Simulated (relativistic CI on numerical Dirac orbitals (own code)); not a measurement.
# Cn⁶⁵⁺: computed level list

Computed by Dirac-Coulomb-Breit CI, orbitals from a KLI potential per configuration, model QED, unscaled Slater integrals (own radial code, finite nucleus).

Configurations in the expansion (outside the closed core [Ar] 3d10): 4s²4p⁶4d¹⁰4f, 4s²4p⁶4d⁹4f², 4s²4p⁵4d¹⁰4f², 4s²4p⁶4d¹⁰5s, 4s²4p⁶4d¹⁰5p, 4s4p⁶4d¹⁰4f², 4s²4p⁶4d⁹4f5s, 4s²4p⁶4d¹⁰5d, 4s²4p⁶4d⁹4f5p, 4s²4p⁶4d¹⁰5f, 4s²4p⁶4d¹⁰5g, 4s²4p⁵4d¹⁰4f5s, 4s²4p⁶4d¹⁰6s, 4s²4p⁶4d⁹4f5f, 4s²4p⁶4d¹⁰6p, 4s²4p⁶4d¹⁰6d, 4s²4p⁶4d¹⁰6f, 4s4p⁶4d¹⁰5s², 4s²4p⁶4d¹⁰7s, 4s²4p⁶4d¹⁰7d, 4s4p⁶4d¹⁰4f5p, 4s²4p⁶4d¹⁰8s. Double excitations out of closed p, d and f shells are left out; levels of such configurations are missing from the list, as are those of other unlisted configurations, and high levels can miss mixing partners.

The lowest level is 4s²4p⁶4d¹⁰4f ²F°5/2, with 100 % of that term; Hund's rules for 4s²4p⁶4d¹⁰4f give ²F° with J = 5/2, in agreement.

| No. | Configuration | Term | J | E (Ry) | % | Lifetime (s) | jj configuration (%) |
| --- | --- | --- | --- | --- | --- | --- | --- |
| 1 | 4s²4p⁶4d¹⁰4f | ²F° | 5/2 | 0.0000 | 100 |  | 4f5/2 (100) |
| 2 | 4s²4p⁶4d¹⁰4f | ²F° | 7/2 | 3.4330 | 100 | 1.64e-06 | 4f7/2 (100) |
| 3 | 4s²4p⁶4d⁹4f² | ⁴F | 5/2 | 28.2457 | 33 | 5.07e-10 | 4d5/2^5 4f5/2^2 (99) |
| 4 | 4s²4p⁶4d⁹4f² | ⁴F | 3/2 | 28.3010 | 83 | 8.15e-11 | 4d5/2^5 4f5/2^2 (96) |
| 5 | 4s²4p⁶4d⁹4f² | ⁴G | 7/2 | 28.5979 | 33 | 9.67e-11 | 4d5/2^5 4f5/2^2 (97) |
| 6 | 4s²4p⁶4d⁹4f² | ²K | 13/2 | 28.7265 | 45 | 1.35e+01 | 4d5/2^5 4f5/2^2 (100) |
| 7 | 4s²4p⁶4d⁹4f² | ⁴H | 9/2 | 28.9418 | 30 | 1.60e-08 | 4d5/2^5 4f5/2^2 (99) |
| 8 | 4s²4p⁶4d⁹4f² | ⁴I | 11/2 | 29.1053 | 30 | 1.71e-03 | 4d5/2^5 4f5/2^2 (100) |
| 9 | 4s²4p⁶4d⁹4f² | ²D | 5/2 | 29.1086 | 25 | 2.19e-10 | 4d5/2^5 4f5/2^2 (97) |
| 10 | 4s²4p⁶4d⁹4f² | ⁴G | 7/2 | 29.4726 | 29 | 1.22e-08 | 4d5/2^5 4f5/2^2 (99) |
| 11 | 4s²4p⁶4d⁹4f² | ⁴D | 3/2 | 29.4819 | 32 | 6.04e-06 | 4d5/2^5 4f5/2^2 (97) |
| 12 | 4s²4p⁶4d⁹4f² | ⁴P | 1/2 | 29.7347 | 52 | 1.11e-04 | 4d5/2^5 4f5/2^2 (96) |
| 13 | 4s²4p⁶4d⁹4f² | ²H | 9/2 | 29.7811 | 30 | 1.82e-08 | 4d5/2^5 4f5/2^2 (99) |
| 14 | 4s²4p⁶4d⁹4f² | ²D | 5/2 | 30.9231 | 33 | 1.31e-09 | 4d5/2^5 4f5/2^2 (96) |
| 15 | 4s²4p⁶4d⁹4f² | ⁴F | 7/2 | 31.5393 | 40 | 1.85e-07 | 4d5/2^5 4f5/2 4f7/2 (99) |
| 16 | 4s²4p⁶4d⁹4f² | ⁴K | 15/2 | 31.8334 | 69 | 1.20e-06 | 4d5/2^5 4f5/2 4f7/2 (100) |
| 17 | 4s²4p⁶4d⁹4f² | ⁴G | 9/2 | 31.8787 | 40 | 5.71e-11 | 4d5/2^5 4f5/2 4f7/2 (97) |
| 18 | 4s²4p⁶4d⁹4f² | ⁴F | 5/2 | 31.9317 | 48 | 4.13e-11 | 4d5/2^5 4f5/2 4f7/2 (97) |
| 19 | 4s²4p⁶4d⁹4f² | ⁴H | 11/2 | 32.0772 | 51 | 1.65e-06 | 4d5/2^5 4f5/2 4f7/2 (99) |
| 20 | 4s²4p⁶4d⁹4f² | ²G | 7/2 | 32.1491 | 39 | 7.96e-11 | 4d5/2^5 4f5/2 4f7/2 (98) |
| 21 | 4s²4p⁶4d⁹4f² | ⁴H | 13/2 | 32.1966 | 36 | 2.62e-06 | 4d5/2^5 4f5/2 4f7/2 (99) |
| 22 | 4s²4p⁶4d⁹4f² | ²H | 9/2 | 32.3800 | 46 | 2.04e-09 | 4d5/2^5 4f5/2 4f7/2 (99) |
| 23 | 4s²4p⁶4d⁹4f² | ²L | 17/2 | 32.4137 | 76 | 6.46e-04 | 4d5/2^5 4f5/2 4f7/2 (98) |
| 24 | 4s²4p⁶4d⁹4f² | ⁴D | 5/2 | 32.4378 | 32 | 2.25e-10 | 4d5/2^5 4f5/2 4f7/2 (98) |
| 25 | 4s²4p⁶4d⁹4f² | ⁴I | 13/2 | 32.4611 | 41 | 1.12e-06 | 4d5/2^5 4f5/2 4f7/2 (100) |
| 26 | 4s²4p⁶4d⁹4f² | ²H | 11/2 | 32.5240 | 36 | 1.76e-06 | 4d5/2^5 4f5/2 4f7/2 (100) |
| 27 | 4s²4p⁶4d⁹4f² | ²D | 3/2 | 32.5375 | 54 | 1.59e-10 | 4d5/2^5 4f5/2 4f7/2 (98) |
| 28 | 4s²4p⁶4d⁹4f² | ⁴G | 9/2 | 32.5446 | 53 | 4.46e-09 | 4d5/2^5 4f5/2 4f7/2 (99) |
| 29 | 4s²4p⁶4d⁹4f² | ²G | 7/2 | 32.5569 | 26 | 1.58e-10 | 4d5/2^5 4f5/2 4f7/2 (98) |
| 30 | 4s²4p⁶4d⁹4f² | ⁴D | 1/2 | 32.6856 | 45 | 6.68e-07 | 4d5/2^5 4f5/2 4f7/2 (99) |
| 31 | 4s²4p⁶4d⁹4f² | ⁴P | 3/2 | 32.9710 | 44 | 5.52e-11 | 4d5/2^5 4f5/2 4f7/2 (98) |
| 32 | 4s²4p⁶4d⁹4f² | ⁴H | 11/2 | 32.9899 | 58 | 1.16e-06 | 4d5/2^5 4f5/2 4f7/2 (99) |
| 33 | 4s²4p⁶4d⁹4f² | ⁴D | 7/2 | 33.1735 | 34 | 1.68e-10 | 4d5/2^5 4f5/2 4f7/2 (100) |
| 34 | 4s²4p⁶4d⁹4f² | ²H | 9/2 | 33.2063 | 45 | 5.97e-09 | 4d5/2^5 4f5/2 4f7/2 (98) |
| 35 | 4s²4p⁶4d⁹4f² | ²D | 5/2 | 33.4725 | 35 | 5.51e-11 | 4d5/2^5 4f5/2 4f7/2 (96) |
| 36 | 4s²4p⁶4d⁹4f² | ²K | 15/2 | 33.5263 | 63 | 4.50e-05 | 4d5/2^5 4f5/2 4f7/2 (96) |
| 37 | 4s²4p⁶4d⁹4f² | ⁴F | 9/2 | 33.5725 | 41 | 4.03e-09 | 4d5/2^5 4f5/2 4f7/2 (99) |
| 38 | 4s²4p⁶4d⁹4f² | ²I | 13/2 | 33.6792 | 57 | 1.59e-05 | 4d5/2^5 4f5/2 4f7/2 (96) |
| 39 | 4s²4p⁶4d⁹4f² | ²H | 11/2 | 33.7426 | 51 | 7.93e-06 | 4d5/2^5 4f5/2 4f7/2 (97) |
| 40 | 4s²4p⁶4d⁹4f² | ⁴F | 7/2 | 33.8315 | 55 | 3.71e-10 | 4d5/2^5 4f5/2 4f7/2 (98) |
| 41 | 4s²4p⁶4d⁹4f² | ²P | 1/2 | 33.8576 | 45 | 1.16e-06 | 4d5/2^5 4f5/2 4f7/2 (95) |
| 42 | 4s²4p⁶4d⁹4f² | ²P | 3/2 | 33.9410 | 33 | 1.95e-09 | 4d5/2^5 4f5/2 4f7/2 (99) |
| 43 | 4s²4p⁶4d⁹4f² | ⁴P | 5/2 | 34.0335 | 42 | 4.27e-10 | 4d5/2^5 4f5/2 4f7/2 (99) |
| 44 | 4s²4p⁶4d⁹4f² | ⁴G | 5/2 | 34.3594 | 37 | 5.63e-13 | 4d5/2^5 4f5/2 4f7/2 (83) |
| 45 | 4s²4p⁶4d⁹4f² | ²D | 3/2 | 35.0704 | 39 | 4.14e-13 | 4d5/2^5 4f5/2 4f7/2 (81) |

Energies count from the lowest computed level; ° marks odd parity; lifetimes are radiative, by E1, M1, E2, M2, E3 decay to levels of this space only. Filled j subshells are mostly left out of the jj labels.

The mean weight of the leading LS term, summed over parents, in these 45 levels is 46 %, and that of the leading jj configuration (from the same eigenvectors) 98 %, so jj coupling describes them better and the LS labels are nominal.

At this charge energies of transitions that change n are usually good to better than 1 %, and those within a shell (Δn = 0) to a few per cent.

LS names give the leading component of a level, which can be under half, so a name can repeat, a term be missing and a line seem to break the LS rules.

The calculation behind this took 2.1 s on one thread of Arm Neoverse V1. The host was shared, so the time is rough.
